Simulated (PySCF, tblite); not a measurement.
Isomers of C3H7NSSi2. Computed values, GFN2-xTB/tblite, gas phase, harmonic and unscaled. The method is semi-empirical: single wavenumbers can be off by several per cent or more. Modes of hydrogen on silicon and sulfur can be 10 to 20 % off. One conformer each.

Electronic energies: PBE0/pcSseg-1 single points on the GFN2-xTB geometries (PySCF, gas phase).

| SMILES | electronic energy, lowest = 0 (kJ/mol) |
| --- | --- |
| N#C[C@@]1([SiH3])C[Si@@H]1S | 193.5 |
| N#C/C=C/[SiH2]S[SiH3] | 121.2 |
| N#C[C@H]1C[SiH2]S[SiH2]1 | 0.0 |
| N#C[C@@]1([SiH3])C[Si@H]1S | 187.2 |
| N#C[Si@H]1C[SiH2]SC1 | 18.8 |

Problem. How do GFN2-xTB zero-point energies change the relative energies?

Solution. 
```csv
SMILES,ZPE (kJ/mol),of it from modes above 1550 cm⁻¹,electronic (kJ/mol),"with ZPE, lowest = 0 (kJ/mol)",lowest mode (cm⁻¹),rings
N#C[C@H]1C[SiH2]S[SiH2]1,232.7,123.0,0.0,0.0,56,1
N#C[Si@H]1C[SiH2]SC1,233.5,126.9,18.8,19.5,20,1
N#C/C=C/[SiH2]S[SiH3],218.0,129.5,121.2,106.5,26,0
N#C[C@@]1([SiH3])C[Si@H]1S,217.9,120.6,187.2,172.4,76,1
N#C[C@@]1([SiH3])C[Si@@H]1S,217.2,120.7,193.5,177.9,65,1
```

The zero-point energies span 16.3 kJ/mol, from `N#C[C@@]1([SiH3])C[Si@@H]1S` to `N#C[Si@H]1C[SiH2]SC1`. The order is unchanged.

Problem. And how do the electronic energies of GFN2-xTB itself compare?

Solution. `N#C[C@H]1C[SiH2]S[SiH2]1` 0.0; `N#C[Si@H]1C[SiH2]SC1` 151.4; `N#C/C=C/[SiH2]S[SiH3]` 89.6; `N#C[C@@]1([SiH3])C[Si@H]1S` 207.0; `N#C[C@@]1([SiH3])C[Si@@H]1S` 208.8 kJ/mol, lowest = 0. Against the energies above, taken from the same isomer `N#C[C@H]1C[SiH2]S[SiH2]1`, the largest difference is 132.6 kJ/mol.

Problem. What do entropy and thermal enthalpy add at 298.15 K and 1 bar (rigid rotor, harmonic oscillator, one conformer each)?

Solution. 
```json
{"SMILES": "N#C[C@H]1C[SiH2]S[SiH2]1", "point group": "C1", "symmetry number": "1", "S (J/(mol K))": "394.6", "H − H(0) (kJ/mol)": "26.78", "ZPE + H − H(0) − TS (kJ/mol)": "141.8"}
{"SMILES": "N#C/C=C/[SiH2]S[SiH3]", "point group": "Cs", "symmetry number": "1", "S (J/(mol K))": "445.2", "H − H(0) (kJ/mol)": "31.42", "ZPE + H − H(0) − TS (kJ/mol)": "116.7"}
{"SMILES": "N#C[C@@]1([SiH3])C[Si@H]1S", "point group": "C1", "symmetry number": "1", "S (J/(mol K))": "421.0", "H − H(0) (kJ/mol)": "30.30", "ZPE + H − H(0) − TS (kJ/mol)": "122.7"}
{"SMILES": "N#C[C@@]1([SiH3])C[Si@@H]1S", "point group": "C1", "symmetry number": "1", "S (J/(mol K))": "429.4", "H − H(0) (kJ/mol)": "30.89", "ZPE + H − H(0) − TS (kJ/mol)": "120.1"}
```

Not tabulated: `N#C[Si@H]1C[SiH2]SC1` (lowest mode only 20 cm⁻¹).

Wall-clock times with 14 atoms in the input: PBE0/pcSseg-1 NMR shielding in PySCF (5 runs), 30 to 58 s each. They ran on one thread of Arm Neoverse N1 or Arm Neoverse V2. The times give a sense of scale. The hosts were shared, so the times are rough.
